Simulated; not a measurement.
A set of 12 reactions (ligand exchange), with CCSD(T)/CBS values in kJ/mol:

```csv
reaction,ΔE
`C[Si](N)(O)F` + H–F → `C[Si](O)(F)F` + NH₃,-91.9
`[CH3][Ga]([CH3])[C]#N` + `C[C](=N)[GeH3]` → `C/[C]([GeH3])=[N]\[Ga]([CH3])[CH3]` + `C#N`,28.6
`[SiH3][SnH]([Cl])[Cl]` + CH₃OH → `C[O][SnH]([Cl])[Cl]` + SiH₄,4.7
`C#[C][Ti]([F])([F])[F]` + `OCC(F)(F)F` → `FC(F)(F)C[O][Ti]([F])([F])[F]` + `C#C`,-109.0
`F[SiH2][SiH3]` + `O[SiH2]O` → `O[SiH2]O[SiH2][SiH3]` + H–F,20.9
`C[SiH2]N[SiH2]F` + `CN[SiH2]Cl` → `CN([SiH2]F)[SiH2]Cl` + `C[SiH2]N`,10.5
`C=CN([SiH2]Cl)[SiH2]Cl` + `CC(=O)O` → `CC(=O)O[SiH2]Cl` + `C=CN[SiH2]Cl`,-29.8
`FC(F)(F)C[O][GaH2]` + H₂S → `[SH][GaH2]` + `OCC(F)(F)F`,-29.5
`B[SiH2]OC` + `[SH][GaH][Cl]` → `B[S][GaH][Cl]` + `CO[SiH3]`,-111.2
`C=C[Si](F)(F)Cl` + HCl → `F[Si](F)(Cl)Cl` + `C=C`,-78.6
`[SiH3][SiH]1CBC1` + `B[SiH](O)[SiH3]` → `B[SiH]([SiH3])O[SiH3]` + `B1C[SiH2]C1`,-100.3
`[Cl][Zn][Br]` + `O[SiH3]` → `[SiH3][O][Zn][Cl]` + HBr,89.6
```

Calculated with an electronic-structure code (gas phase, PBE0-D4/def2-TZVP geometries, no zero-point term in ΔE). CBS: MP2 limit from def2 TZ/QZ plus the TZ coupled-cluster correction, frozen cores. This one scheme is used for every species. DFT in def2-TZVPP. B3LYP here is the variant with VWN-RPA as its local correlation; programs differ in this. Elements past krypton have def2 core potentials. For Br, Ga, Ge, Sn, Ti outer-core shells are correlated without core-valence functions, which leaves a few kJ/mol of doubt a bond. Scalar relativity is left out up to krypton. Each species was taken in one conformer, which may not be the lowest.

Give the mean, mean absolute and largest difference (level minus CCSD(T)/CBS, kJ/mol) for: PBE-D4, PBE0-D4, B3LYP-D4, ωB97M-V, B2PLYP, r2SCAN, PBE0, HF/def2-TZVPP, SCS-MP2/def2-TZVPP, CCSD/def2-TZVPP, CCSD(T)/def2-TZVPP, MP2/def2-QZVPP, SCS-MP2/def2-QZVPP, CCSD/CBS(def2). (An estimate is asked.)

The program gave:
```
             level  mean  mean absolute  largest
            PBE-D4   4.0            6.0     27.2
           PBE0-D4   3.9            5.3     17.7
          B3LYP-D4  -0.2            2.4     -5.9
           ωB97M-V   0.9            2.2      7.0
            B2PLYP  -1.2            3.5      9.4
            r2SCAN   0.3            3.7      9.1
              PBE0   4.4            7.5     17.5
     HF/def2-TZVPP  -1.3           11.6    -30.5
SCS-MP2/def2-TZVPP  -2.3            4.2    -11.1
   CCSD/def2-TZVPP   0.1            2.9     -6.6
CCSD(T)/def2-TZVPP  -0.3            2.0     -9.0
    MP2/def2-QZVPP  -2.3            3.1    -10.0
SCS-MP2/def2-QZVPP  -2.4            3.8    -12.0
    CCSD/CBS(def2)   0.3            2.1     -4.8
```

The largest T1 diagnostic in the set is 0.023, for `C#[C][Ti]([F])([F])[F]` (customary mark 0.02).

CCSD(T)/CBS is a level of theory with its own doubt, and the functionals carry their triple-zeta basis error, so these figures describe this set and don't rank the functionals.

Wall times of runs on species here (2 to 19 atoms): PBE-D4/def2-TZVPP single point (46 runs), 0.2 to 6 s each on 2 to 4 threads, plus one NVIDIA H100 GPU for 4 of the runs; B97M-V/def2-TZVPP single point (40 runs), 0.45 to 18 s each on 2 to 4 threads, plus one NVIDIA H100 GPU for 3 of the runs; MP2/def2-QZVPP single point (32 runs), 4.3 to 54 s each on 2 to 4 threads, plus one NVIDIA H100 GPU for 5 of the runs; PBE0-D4/def2-TZVP vibrational analysis (39 runs), 1.2 s to 4.6 min each on 2 to 4 threads, plus one NVIDIA H100 GPU for 4 of the runs. They ran on various AMD EPYC, Arm Neoverse and Intel Xeon processors (where recorded). Some hosts and some GPUs were shared, so the times are rough. The program was a development build.
